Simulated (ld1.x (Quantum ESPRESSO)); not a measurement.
## How hard is this Np (Z = 93) RRKJ potential?

ld1.x (Quantum ESPRESSO) 7.5 input, shortened:

```
&input
   title='Np', zed=93., rel=1, dft='PBE', iswitch=3,
   config='[Rn] 5f5 6d0 7s2 7p0'
 /
 &inputp
   pseudotype=2, tm=.false., lloc=0,
   nlcc=.true., new_core_ps=.true., rcore=1.20
 /
4
6P  2  1   6.00   0.00  2.95  2.95  0.0
6D  3  2   0.00   0.00  3.45  3.45  0.0
5F  4  3   5.00   0.00  1.90  1.90  0.0
6S  1  0   2.00   0.00  2.15  2.15  0.0
 &test
   configts(1)='5f5 6s2 6p6 6d0 7s2 7p0'
 /
```

Occupied shells without a wave of their own: 7s. They enter only through the test configuration that unscreens the potential, and ld1.x also counts them in the model core charge.

The pseudo-atom Hamiltonian at the reference potential is diagonalised in spherical Bessel functions j_l(qr) that vanish at 20 bohr, with q² up to the cutoff. All-electron valence levels (Ry): 6p -1.6074, 7p -0.0730, 6d -0.1071, 5f -0.1026, 6s -3.4687, 7s -0.2817.

Q: How do the lowest levels (Ry) of each channel move with the cutoff, and are there ghosts?

A:

```csv
cutoff (Ry),p #1,p #2,p #3,d #1,f #1,f #2,s #1,s #2,s #3,Σ f·Δε (mRy)
8,-1.5954,-0.0741,0.0526,-0.1051,0.0932,0.2014,-3.3369,-0.3266,-0.0076,1339.1
15,-1.6074,-0.0770,0.0513,-0.1071,0.0931,0.2004,-3.4478,-0.3320,-0.0082,1033.8
30,-1.6074,-0.0771,0.0513,-0.1071,0.0927,0.1926,-3.4642,-0.3381,-0.0092,986.9
45,-1.6074,-0.0771,0.0513,-0.1071,-0.0669,0.0940,-3.4684,-0.3386,-0.0093,179.2
70,-1.6074,-0.0771,0.0513,-0.1071,-0.1022,0.0939,-3.4687,-0.3387,-0.0093,1.9
100,-1.6074,-0.0771,0.0513,-0.1071,-0.1026,0.0939,-3.4687,-0.3387,-0.0093,0.2
400,-1.6074,-0.0771,0.0513,-0.1071,-0.1026,0.0939,-3.4687,-0.3387,-0.0093,0.0
```

Result: no extra level below or beside the all-electron valence levels (p, d, f, s tested); 10 mRy is reached at 60 Ry and 1 mRy at 80 Ry.

The potential misses its own reference levels by up to 0.8 eV. ld1.x takes every shell without a wave as core, so the model core holds the 7s electrons as well and exchange and correlation see them twice. This cancels in the reference configuration, but the file is broken for other ones, and its errors say nothing about a proper core correction. No test is counted, since the test run did not reproduce the reference configuration.

Run time: the calculation behind this needed 5.4 s on one thread (processor not recorded).
